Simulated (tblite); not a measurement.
Compound: C₄H₈BrGa.
SMILES with atom numbers: `[CH2:1]=[CH:2][CH2:3][Ga:4]([CH3:5])[Br:6]` (hydrogens: H7, H8 on C1; H9 on C2; H10, H11 on C3; H12, H13, H14 on C5)

Computed with GFN2-xTB (tblite), gas phase: L-BFGS steps from a force-field or distance-geometry start until the largest atomic force falls under 0.01 eV/Å.

Step 139: E = -487.9276 eV
```
atom  x, y, z in Å  |  force x, y, z in eV/Å
C1     -2.5758   -0.4394   -0.2145   -0.009  -0.010  -0.004
C2     -1.9003   -0.0497    0.8592    0.005   0.009  -0.012
C3     -0.5576   -0.5696    1.2154   -0.014  -0.008   0.005
Ga4     0.8900    0.4144    0.0725    0.008  -0.005  -0.003
C5      2.9449    0.3833    0.1356   -0.009   0.007   0.009
Br6     0.0394    1.7184   -1.6362   -0.001   0.008  -0.006
H7     -3.5434   -0.0375   -0.4593    0.004  -0.006   0.013
H8     -2.1809   -1.1933   -0.8821   -0.015   0.009   0.007
H9     -2.3104    0.7152    1.5092    0.006   0.003  -0.008
H10    -0.3287   -0.4454    2.2777    0.005   0.005  -0.001
H11    -0.4606   -1.6312    0.9620    0.005  -0.012  -0.004
H12     3.3365    1.0927   -0.5995    0.004   0.002   0.000
H13     3.3239   -0.6127   -0.1054    0.005  -0.012  -0.010
H14     3.3224    0.6543    1.1235    0.008   0.011   0.015
```

Step 140: E = -487.9278 eV
```
atom  x, y, z in Å  |  force x, y, z in eV/Å
C1     -2.5795   -0.4363   -0.2125   -0.012  -0.008  -0.008
C2     -1.9003   -0.0493    0.8599    0.010   0.011  -0.010
C3     -0.5580   -0.5722    1.2131   -0.019  -0.012   0.010
Ga4     0.8919    0.4112    0.0717    0.007  -0.006   0.001
C5      2.9472    0.3865    0.1373   -0.009   0.013   0.027
Br6     0.0411    1.7038   -1.6455   -0.002   0.010  -0.008
H7     -3.5466   -0.0316   -0.4552    0.012  -0.011   0.016
H8     -2.1874   -1.1906   -0.8811   -0.017   0.007   0.002
H9     -2.3070    0.7156    1.5118    0.003   0.007  -0.006
H10    -0.3296   -0.4523    2.2762    0.010   0.005  -0.009
H11    -0.4629   -1.6332    0.9558    0.004  -0.009  -0.002
H12     3.3372    1.0980   -0.5966    0.005   0.001  -0.003
H13     3.3297   -0.6081   -0.1029    0.006  -0.018  -0.016
H14     3.3232    0.6580    1.1261    0.001   0.011   0.008
```

Step 141: E = -487.9280 eV
```
atom  x, y, z in Å  |  force x, y, z in eV/Å
C1     -2.5865   -0.4323   -0.2084   -0.008  -0.008  -0.011
C2     -1.8998   -0.0482    0.8600    0.011   0.013  -0.009
C3     -0.5586   -0.5774    1.2085   -0.021  -0.012   0.013
Ga4     0.8950    0.4066    0.0699    0.008  -0.010   0.009
C5      2.9513    0.3925    0.1411   -0.013   0.016   0.042
Br6     0.0449    1.6816   -1.6605   -0.002   0.012  -0.010
H7     -3.5527   -0.0221   -0.4475    0.023  -0.016   0.020
H8     -2.2007   -1.1890   -0.8781   -0.023   0.008   0.000
H9     -2.2988    0.7187    1.5142    0.000   0.011  -0.007
H10    -0.3306   -0.4642    2.2727    0.018   0.003  -0.020
H11    -0.4671   -1.6374    0.9447    0.002  -0.005   0.000
H12     3.3392    1.1068   -0.5910    0.005  -0.004  -0.009
H13     3.3382   -0.6006   -0.0983    0.008  -0.018  -0.025
H14     3.3254    0.6645    1.1306   -0.008   0.012   0.006
```

Step 142: E = -487.9284 eV
```
atom  x, y, z in Å  |  force x, y, z in eV/Å
C1     -2.5972   -0.4290   -0.2019   -0.002  -0.009  -0.014
C2     -1.8973   -0.0457    0.8584    0.007   0.013  -0.001
C3     -0.5589   -0.5857    1.2007   -0.017  -0.006   0.012
Ga4     0.8993    0.4027    0.0676    0.008  -0.017   0.022
C5      2.9566    0.4010    0.1470   -0.019   0.016   0.063
Br6     0.0503    1.6571   -1.6781   -0.004   0.015  -0.012
H7     -3.5614   -0.0107   -0.4361    0.035  -0.020   0.024
H8     -2.2232   -1.1932   -0.8695   -0.030   0.010  -0.004
H9     -2.2833    0.7281    1.5127   -0.003   0.012  -0.012
H10    -0.3313   -0.4816    2.2663    0.027  -0.001  -0.034
H11    -0.4728   -1.6439    0.9270   -0.001   0.004   0.006
H12     3.3440    1.1177   -0.5830    0.003  -0.011  -0.014
H13     3.3468   -0.5911   -0.0910    0.014  -0.012  -0.031
H14     3.3276    0.6738    1.1380   -0.018   0.007  -0.004
```

**Question.** Estimate the geometry and energy of step 143. (The exact step hangs on the optimiser's Hessian estimate; all steps are aligned on step 142, rigid shifts and turns removed.)

**Answer.** E = -487.9290 eV, largest force 0.071 eV/Å
```
atom  x, y, z in Å  |  force x, y, z in eV/Å
C1     -2.6105   -0.4279   -0.1935    0.012  -0.008  -0.007
C2     -1.8925   -0.0418    0.8541   -0.009   0.007  -0.001
C3     -0.5590   -0.5967    1.1905   -0.008   0.009   0.001
Ga4     0.9042    0.3995    0.0656    0.009  -0.027   0.034
C5      2.9626    0.4117    0.1550   -0.028   0.006   0.065
Br6     0.0573    1.6345   -1.6948   -0.006   0.017  -0.013
H7     -3.5713    0.0018   -0.4219    0.045  -0.022   0.025
H8     -2.2547   -1.2054   -0.8555   -0.037   0.017   0.001
H9     -2.2599    0.7446    1.5048   -0.005   0.006  -0.022
H10    -0.3308   -0.5030    2.2571    0.033  -0.007  -0.041
H11    -0.4805   -1.6524    0.9050   -0.002   0.012   0.011
H12     3.3505    1.1302   -0.5730   -0.001  -0.020  -0.016
H13     3.3539   -0.5807   -0.0826    0.020   0.009  -0.027
H14     3.3300    0.6850    1.1473   -0.024   0.000  -0.008
```

The energy changes by -0.0006 eV. The first-order estimate −F·Δx gives -0.0008 eV and the mean of the old and new forces, exact on a quadratic surface, -0.0006 eV. The step makes an angle of 85° with the force vector and moves no atom by more than 0.037 Å.

The cost below is that of the whole relaxation. On one thread, Arm Neoverse N1 (aarch64), no GPU, shared host with 64 logical CPUs at a one-minute load of 60, this took 1.8 s of wall time.
